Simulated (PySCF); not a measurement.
## ¹⁷O chemical shifts

[PySCF 2.14: coordinates at the GFN2-xTB level; shieldings: GIAO PBE0/pcSseg-1; no solvent model; one conformer; non-relativistic; fast rotation and ring inversion assumed for equivalent nuclei]

Shieldings were converted by a linear fit to measured shifts: ¹⁷O (scatter 10.7 ppm rms, 12.2 ppm with the 3 outliers that the fit left out vs liquid water, solution or neat liquid). Occasional misses reach two or three times the rms, and more in compound classes unlike the fitted ones.

Give the ¹⁷O shifts of `CC(C)[Si@@H]([SiH3])OC(=O)[SiH3]`, `C=C(C)C=C(C=O)C=O`, `C=C(CCl)OC(=O)CC`, `O=C(O)[C@@]12CC=C[C@@H]1C2`, `N#CC1(F)C=COC=C1`, `Cc1cc(=O)cc(C)o1`, `C=CCC1=COC=CO1`, `O=COCC(F)=C(F)F`, `C=C(C)[SiH2][Si@H](OC)O[SiH3]`, `Oc1cccc(Cl)c1`.

Results:


```json
{"compound": "[CH3:1][CH:2]([CH3:3])[Si@@H:4]([SiH3:5])[O:6][C:7](=[O:8])[SiH3:9]", "environment": "O8: carbonyl oxygen", "δ (ppm)": "438.5"}
{"compound": "[CH3:1][CH:2]([CH3:3])[Si@@H:4]([SiH3:5])[O:6][C:7](=[O:8])[SiH3:9]", "environment": "O6: oxygen bonded to C, Si", "δ (ppm)": "180.4"}
{"compound": "[CH2:1]=[C:2]([CH3:3])[CH:4]=[C:5]([CH:6]=[O:7])[CH:8]=[O:9]", "environment": "O9: aldehyde oxygen", "δ (ppm)": "602.5"}
{"compound": "[CH2:1]=[C:2]([CH3:3])[CH:4]=[C:5]([CH:6]=[O:7])[CH:8]=[O:9]", "environment": "O7: aldehyde oxygen", "δ (ppm)": "560.7"}
{"compound": "[CH2:1]=[C:2]([CH2:3][Cl:4])[O:5][C:6](=[O:7])[CH2:8][CH3:9]", "environment": "O7: ester carbonyl oxygen", "δ (ppm)": "366.1"}
{"compound": "[CH2:1]=[C:2]([CH2:3][Cl:4])[O:5][C:6](=[O:7])[CH2:8][CH3:9]", "environment": "O5: ester alkoxy oxygen", "δ (ppm)": "189.6"}
{"compound": "[O:1]=[C:2]([OH:3])[C@@:4]12[CH2:5][CH:6]=[CH:7][C@@H:8]1[CH2:9]2", "environment": "O1: carbonyl oxygen", "δ (ppm)": "355.7"}
{"compound": "[O:1]=[C:2]([OH:3])[C@@:4]12[CH2:5][CH:6]=[CH:7][C@@H:8]1[CH2:9]2", "environment": "O3: acid hydroxyl oxygen", "δ (ppm)": "139.4"}
{"compound": "N#CC1(F)C=COC=C1", "environment": "ether oxygen", "δ (ppm)": "144.1"}
{"compound": "[CH3:1][c:2]1[cH:3][c:4](=[O:5])[cH:6][c:7]([CH3:8])[o:9]1", "environment": "O5: carbonyl oxygen", "δ (ppm)": "453.8"}
{"compound": "[CH3:1][c:2]1[cH:3][c:4](=[O:5])[cH:6][c:7]([CH3:8])[o:9]1", "environment": "O9: ring oxygen", "δ (ppm)": "182.0"}
{"compound": "[CH2:1]=[CH:2][CH2:3][C:4]1=[CH:5][O:6][CH:7]=[CH:8][O:9]1", "environment": "O9: ether oxygen", "δ (ppm)": "65.6"}
{"compound": "[CH2:1]=[CH:2][CH2:3][C:4]1=[CH:5][O:6][CH:7]=[CH:8][O:9]1", "environment": "O6: ether oxygen", "δ (ppm)": "57.2"}
{"compound": "[O:1]=[CH:2][O:3][CH2:4][C:5]([F:6])=[C:7]([F:8])[F:9]", "environment": "O1: ester carbonyl oxygen", "δ (ppm)": "378.3"}
{"compound": "[O:1]=[CH:2][O:3][CH2:4][C:5]([F:6])=[C:7]([F:8])[F:9]", "environment": "O3: ester alkoxy oxygen", "δ (ppm)": "147.4"}
{"compound": "[CH2:1]=[C:2]([CH3:3])[SiH2:4][Si@H:5]([O:6][CH3:7])[O:8][SiH3:9]", "environment": "O8: oxygen bonded to 2 Si", "δ (ppm)": "3.3"}
{"compound": "[CH2:1]=[C:2]([CH3:3])[SiH2:4][Si@H:5]([O:6][CH3:7])[O:8][SiH3:9]", "environment": "O6: oxygen bonded to C, Si", "δ (ppm)": "1.1"}
{"compound": "Oc1cccc(Cl)c1", "environment": "phenol-type oxygen", "δ (ppm)": "76.2"}
```

In solution the two oxygens of a carboxylic acid give one averaged line by proton exchange, and hydrogen bonding shields acid and N–H amide carbonyl oxygens by tens of ppm; neither is in these numbers.

Timing: 10 timed runs behind this (PBE0/pcSseg-1 NMR shielding; inputs of 12 to 23 atoms) took 16 to 71 s of wall time each (median 34 s), on one thread of Arm Neoverse V1 or Arm Neoverse V2 (where recorded). Some hosts were shared with other jobs, which can slow a run.
